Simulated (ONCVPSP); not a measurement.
## Debugging a pseudopotential input (Hg (Z = 80), ONCVPSP 4.0.1)

Command:

```bash
oncvpspr.x < Hg.dat > Hg.out
```

Input:

```
# ATOM AND REFERENCE CONFIGURATION
# atsym  z   nc   nv     iexc    psfile
  Hg 80.00   10    4  -106131      upf
#
#   n    l    f
    1    0    2.00
    2    0    2.00
    2    1    6.00
    3    0    2.00
    3    1    6.00
    3    2   10.00
    4    0    2.00
    4    1    6.00
    4    2   10.00
    4    3   14.00
    5    0    2.00
    5    1    6.00
    5    2   10.00
    6    0    2.00
#
# PSEUDOPOTENTIAL AND OPTIMIZATION
# lmax
    2
#
#   l,   rc,      ep,       ncon, nbas, qcut
    0    1.55    0.00    3    6   10.10
    1    1.05    0.00    4    8   40.00
    2    1.85    0.00    3    7    8.10
#
# LOCAL POTENTIAL
# lloc, lpopt,  rc(5),   dvloc0
    4    5    0.90    0.00
#
# VANDERBILT-KLEINMAN-BYLANDER PROJECTORs
# l, nproj, debl
    0    2    2.60
    1    2    3.00
    2    2    3.30
#
# MODEL CORE CHARGE
# icmod, fcfact, rcfact
    3    4.75    1.65
#
# LOG DERIVATIVE ANALYSIS
# epsh1, epsh2, depsh
   -6.00    5.00    0.04
#
# OUTPUT GRID
# rlmax, drl
    6.00    0.01
#
# TEST CONFIGURATIONS
# ncnf
    4
# nvcnf
#   n    l    f
    4
    5    0    2.00
    5    1    6.00
    5    2   10.00
    6    0    1.00
#
    4
    5    0    2.00
    5    1    6.00
    5    2   10.00
    6    0    0.00
#
    4
    5    0    2.00
    5    1    6.00
    5    2    9.00
    6    0    0.00
#
    5
    5    0    2.00
    5    1    6.00
    5    2   10.00
    6    0    1.00
    6    1    1.00
#
```

Output (end):

```

Calculating optimized projector #   1

 for l=   0

    Fraction of norm inside rc  0.973120
    Optimizing pswf for qcut=  10.10 a_B^-1,  ecut=  50.98 Ha
    Residual kinetic energy error=  2.44D-07 Ha

    Energy error per electron        Cutoff
         Ha          eV             Ha
         0.01000     0.27211       22.45
         0.00100     0.02721       28.48
         0.00010     0.00272       33.30
         0.00001     0.00027       36.91

Calculating optimized projector #   2

 for l=   0

    Fraction of norm inside rc  0.084974
    Optimizing pswf for qcut=  10.10 a_B^-1,  ecut=  50.98 Ha
    Residual kinetic energy error=  7.63D-09 Ha

    Energy error per electron        Cutoff
         Ha          eV             Ha
         0.01000     0.27211       19.58
         0.00100     0.02721       27.99
         0.00010     0.00272       34.41
         0.00001     0.00027       39.65

   Wellstate for l =  1  n =  6 kap= -2
     eigenvalue =   0.7415
     asymptotic potential =   1.2415
     half-point radius =  2.4043

Calculating optimized projector #   1

 for l=   1

    Fraction of norm inside rc  0.518688
    Optimizing pswf for qcut=  40.00 a_B^-1,  ecut= 800.00 Ha
    Residual kinetic energy error= -8.45D-06 Ha
 ERROR pspot:  first pseudo wave function has node,          program will stop
 ERROR pspot: try changing psp parameters for this l
```

Task: This input was made by a single change from one that runs to its end. What was changed?

Result: The change: qcut of l = 1 set to 40.00. The program stops during the generation: "ERROR pspot: first pseudo wave function has node, program will stop".

Time and hardware: of two timed runs behind this (1 unconverged or failed), the shorter lasted 0.47 s of wall time and the longer 7.2 s, on one thread (processor not recorded).
